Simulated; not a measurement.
Relaxation of [Hf(OH)3]+ (intended: SMILES [OH][Hf+]([OH])[OH]; torsions set: O2-Hf1-O4-H5 = 0 deg, O2-Hf1-O6-H7 = 90 deg). Method: PBE/def2-TZVP with def2 ECPs, restricted.

Input:
```yaml
crystal:
  periodic: [false, false, false]
  atoms:
    - { symbol: Hf, position_ang: [-0.0072, 0.1096, 0.0664] }
    - { symbol: O, position_ang: [1.509, 0.0826, -0.9872] }
    - { symbol: H, position_ang: [2.4086, -0.233, -1.1414] }
    - { symbol: O, position_ang: [-0.471, -0.726, 1.6488] }
    - { symbol: H, position_ang: [-0.0023, -1.3413, 2.2296] }
    - { symbol: O, position_ang: [-1.3628, 1.1859, -0.6055] }
    - { symbol: H, position_ang: [-2.0744, 0.922, -1.2107] }
basis:
  gaussian: { orbitals: def2-TZVP }
hamiltonian:
  xc: pbe
total_charge: 1
magnetization:
  spin_polarized: false
relax:
  f_tol: 0.004
  max_steps: 150
  escape_saddle: false
```

Output:

```
[...]
[...]
integrals: 0.06 GiB planned
930 factors; their error is unknown
mean field: 0.45 GiB planned
mean field evaluation 1: about -7451.1186 eV, gradient 1.6e2 eV
mean field evaluation 2: about -7108.4394 eV, gradient 3.7e2 eV
mean field evaluation 4: about -7489.0806 eV, gradient 3.0e1 eV
mean field evaluation 8: about -7490.8880 eV, gradient 5.2e-1 eV
mean field evaluation 16: about -7490.8780 eV, gradient 5.3e-3 eV
mean field -7490.87795514 eV, -275.2846873519 hartree, gradient 6.8e-5 eV, S^2 0.000000; 0 other end points of the search recorded, 0 dependent functions left out
the calculation of the forces begins
reference -7490.87799380 eV, -275.2846887727 hartree; 19, 19 occupied and 132, 132 virtual orbitals, 930 factors
relax step   1: F+E_penalty+E_count = -7490.87795514 eV  Δ(F+E_penalty+E_count) = +0.000e0 eV  max|allowed force component| = 1.914e0 eV/Å  Δτ_max = 0.0000 Å  (28 SCF iters, accepted)
these checks for a lower state are left out or cut short: starts, cluster_reference, orbital_swaps, neighbouring_geometries, increment
integrals: 0.06 GiB planned
930 factors; their error is unknown
mean field: 0.44 GiB planned
mean field -7491.30709781 eV, -275.3004580543 hartree, gradient 1.0e-5 eV, S^2 0.000000; 0 other end points of the search recorded, 0 dependent functions left out
the calculation of the forces begins
reference -7491.30713771 eV, -275.3004595205 hartree; 19, 19 occupied and 132, 132 virtual orbitals, 930 factors
relax step   2: F+E_penalty+E_count = -7491.30709781 eV  Δ(F+E_penalty+E_count) = -4.291e-1 eV  max|allowed force component| = 1.060e0 eV/Å  Δτ_max = 0.1542 Å  (34 SCF iters, accepted)
these checks for a lower state are left out or cut short: starts, cluster_reference, orbital_swaps, neighbouring_geometries, increment
integrals: 0.06 GiB planned
930 factors; their error is unknown
mean field: 0.44 GiB planned
mean field evaluation 32: about -7491.4634 eV, gradient 2.6e-1 eV
mean field -7491.46349359 eV, -275.3062054931 hartree, gradient 1.5e-5 eV, S^2 0.000000; 0 other end points of the search recorded, 0 dependent functions left out
the calculation of the forces begins
reference -7491.46353425 eV, -275.3062069874 hartree; 19, 19 occupied and 132, 132 virtual orbitals, 930 factors
relax step   3: F+E_penalty+E_count = -7491.46349359 eV  Δ(F+E_penalty+E_count) = -1.564e-1 eV  max|allowed force component| = 1.051e0 eV/Å  Δτ_max = 0.1948 Å  (39 SCF iters, accepted)
these checks for a lower state are left out or cut short: starts, cluster_reference, orbital_swaps, neighbouring_geometries, increment
integrals: 0.06 GiB planned
930 factors; their error is unknown
mean field: 0.44 GiB planned
mean field -7491.60616618 eV, -275.3114486139 hartree, gradient 1.5e-5 eV, S^2 0.000000; 0 other end points of the search recorded, 0 dependent functions left out
the calculation of the forces begins
reference -7491.60620753 eV, -275.3114501336 hartree; 19, 19 occupied and 132, 132 virtual orbitals, 930 factors
relax step   4: F+E_penalty+E_count = -7491.60616618 eV  Δ(F+E_penalty+E_count) = -1.427e-1 eV  max|allowed force component| = 1.051e0 eV/Å  Δτ_max = 0.1948 Å  (40 SCF iters, accepted)
these checks for a lower state are left out or cut short: starts, cluster_reference, orbital_swaps, neighbouring_geometries, increment
integrals: 0.06 GiB planned
930 factors; their error is unknown
mean field: 0.45 GiB planned
mean field -7491.70525323 eV, -275.3150899960 hartree, gradient 1.3e-5 eV, S^2 0.000000; 0 other end points of the search recorded, 0 dependent functions left out
the calculation of the forces begins
reference -7491.70529454 eV, -275.3150915141 hartree; 19, 19 occupied and 132, 132 virtual orbitals, 930 factors
relax step   5: F+E_penalty+E_count = -7491.70525323 eV  Δ(F+E_penalty+E_count) = -9.909e-2 eV  max|allowed force component| = 1.008e0 eV/Å  Δτ_max = 0.1011 Å  (34 SCF iters, accepted)
these checks for a lower state are left out or cut short: starts, cluster_reference, orbital_swaps, neighbouring_geometries, increment
integrals: 0.06 GiB planned
930 factors; their error is unknown
mean field: 0.45 GiB planned
mean field -7491.79320309 eV, -275.3183220938 hartree, gradient 1.6e-5 eV, S^2 0.000000; 0 other end points of the search recorded, 0 dependent functions left out
the calculation of the forces begins
reference -7491.79324389 eV, -275.3183235930 hartree; 19, 19 occupied and 132, 132 virtual orbitals, 930 factors
relax step   6: F+E_penalty+E_count = -7491.79320309 eV  Δ(F+E_penalty+E_count) = -8.795e-2 eV  max|allowed force component| = 3.530e-1 eV/Å  Δτ_max = 0.2000 Å  (33 SCF iters, accepted)
these checks for a lower state are left out or cut short: starts, cluster_reference, orbital_swaps, neighbouring_geometries, increment
integrals: 0.06 GiB planned
930 factors; their error is unknown
mean field: 0.45 GiB planned
mean field evaluation 64: about -7491.8093 eV, gradient 2.7e-1 eV
mean field -7491.80942898 eV, -275.3189183841 hartree, gradient 2.1e-5 eV, S^2 0.000000; 0 other end points of the search recorded, 0 dependent functions left out
the calculation of the forces begins
reference -7491.80946997 eV, -275.3189198904 hartree; 19, 19 occupied and 132, 132 virtual orbitals, 930 factors
relax step   7: F+E_penalty+E_count = -7491.80942898 eV  Δ(F+E_penalty+E_count) = -1.623e-2 eV  max|allowed force component| = 2.374e-1 eV/Å  Δτ_max = 0.0672 Å  (28 SCF iters, accepted)
these checks for a lower state are left out or cut short: starts, cluster_reference, orbital_swaps, neighbouring_geometries, increment
integrals: 0.06 GiB planned
930 factors; their error is unknown
mean field: 0.45 GiB planned
mean field -7491.81330197 eV, -275.3190607138 hartree, gradient 1.2e-5 eV, S^2 0.000000; 0 other end points of the search recorded, 0 dependent functions left out
the calculation of the forces begins
reference -7491.81334302 eV, -275.3190622227 hartree; 19, 19 occupied and 132, 132 virtual orbitals, 930 factors
relax step   8: F+E_penalty+E_count = -7491.81330197 eV  Δ(F+E_penalty+E_count) = -3.873e-3 eV  max|allowed force component| = 5.767e-2 eV/Å  Δτ_max = 0.0383 Å  (28 SCF iters, accepted)
these checks for a lower state are left out or cut short: starts, cluster_reference, orbital_swaps, neighbouring_geometries, increment
integrals: 0.06 GiB planned
930 factors; their error is unknown
mean field: 0.45 GiB planned
mean field -7491.81450341 eV, -275.3191048662 hartree, gradient 1.2e-5 eV, S^2 0.000000; 0 other end points of the search recorded, 0 dependent functions left out
the calculation of the forces begins
reference -7491.81454451 eV, -275.3191063765 hartree; 19, 19 occupied and 132, 132 virtual orbitals, 930 factors
relax step   9: F+E_penalty+E_count = -7491.81450341 eV  Δ(F+E_penalty+E_count) = -1.201e-3 eV  max|allowed force component| = 9.745e-3 eV/Å  Δτ_max = 0.0392 Å  (29 SCF iters, accepted)
these checks for a lower state are left out or cut short: starts, cluster_reference, orbital_swaps, neighbouring_geometries, increment
integrals: 0.06 GiB planned
930 factors; their error is unknown
mean field: 0.45 GiB planned
mean field -7491.81458396 eV, -275.3191078260 hartree, gradient 1.2e-5 eV, S^2 0.000000; 0 other end points of the search recorded, 0 dependent functions left out
the calculation of the forces begins
reference -7491.81462507 eV, -275.3191093370 hartree; 19, 19 occupied and 132, 132 virtual orbitals, 930 factors
relax step  10: F+E_penalty+E_count = -7491.81458396 eV  Δ(F+E_penalty+E_count) = -8.054e-5 eV  max|allowed force component| = 1.532e-3 eV/Å  Δτ_max = 0.0105 Å  (29 SCF iters, accepted)
integrals: 0.06 GiB planned
930 factors; their error is unknown
mean field: 0.45 GiB planned
mean field evaluation 96: about -7491.7732 eV, gradient 5.3e0 eV
mean field -7491.81458395 eV, -275.3191078260 hartree, gradient 7.2e-5 eV, S^2 0.000000; 1 other end points of the search recorded, 0 dependent functions left out
the calculation of the forces begins
reference -7491.81462507 eV, -275.3191093369 hartree; 19, 19 occupied and 132, 132 virtual orbitals, 930 factors
Total energy: -7491.81462507 eV, -275.3191093369 hartree
Atom 0 at     0.176836     0.629019     0.336150 Å, force    -0.000576    -0.000133    -0.000594 eV/Å
Atom 1 at     1.619335     0.123610    -0.761699 Å, force     0.000588     0.000400    -0.000834 eV/Å
Atom 2 at     2.199798    -0.338755    -1.384492 Å, force     0.000775     0.000092    -0.000360 eV/Å
Atom 3 at    -0.143172    -0.673057     1.656625 Å, force     0.000840    -0.000877     0.001533 eV/Å
Atom 4 at    -0.347530    -1.496766     2.123906 Å, force    -0.001111     0.000366     0.000233 eV/Å
Atom 5 at    -1.370264     0.929541    -0.692447 Å, force     0.000073    -0.000489     0.000806 eV/Å
Atom 6 at    -2.135104     0.826208    -1.278043 Å, force    -0.000589     0.000641    -0.000783 eV/Å
Dipole moment:     0.028508     0.096933     0.052699 e Å
```

Vibrations at the relaxed geometry, end of the output:

```
the calculation of the forces begins
reference -7491.81460340 eV, -275.3191085406 hartree; 19, 19 occupied and 132, 132 virtual orbitals, 930 factors
Total energy: -7491.81465873 eV, -275.3191105738 hartree
Atom 0 at     0.176836     0.629019     0.336149 Å, force    -0.000330    -0.000108    -0.000830 eV/Å
Atom 1 at     1.619335     0.123610    -0.761699 Å, force     0.000520     0.000423    -0.000791 eV/Å
Atom 2 at     2.199798    -0.338755    -1.384492 Å, force     0.000807     0.000109    -0.000332 eV/Å
Atom 3 at    -0.143172    -0.673057     1.656626 Å, force     0.000665    -0.000801     0.001442 eV/Å
Atom 4 at    -0.347530    -1.496766     2.123906 Å, force    -0.001129     0.000359     0.000221 eV/Å
Atom 5 at    -1.370264     0.929541    -0.692447 Å, force     0.000039    -0.000609     0.001101 eV/Å
Atom 6 at    -2.135104     0.826208    -1.278043 Å, force    -0.000573     0.000628    -0.000812 eV/Å
Dipole moment:     0.028508     0.096933     0.052698 e Å
Vibrations: 128.53 187.77 188.02 188.38 330.13 330.71 466.29 466.37 509.58 737.24 737.34 770.51 3777.68 3777.79 3788.66 cm⁻¹, zero-point energy 1.015742 eV
```

Outcome: the intended bonds are there; minimum. Spin–orbit coupling is left out, which matters for heavy atoms. Bonds are judged by distance (1.2 times the sum of covalent radii, 1.32 for bridging hydrogen, 1.5 where pieces are held stiffly; atoms across a flat four-ring of two O, N, S or halogen bridges, and doubly bridged s-block atoms, are not joined).
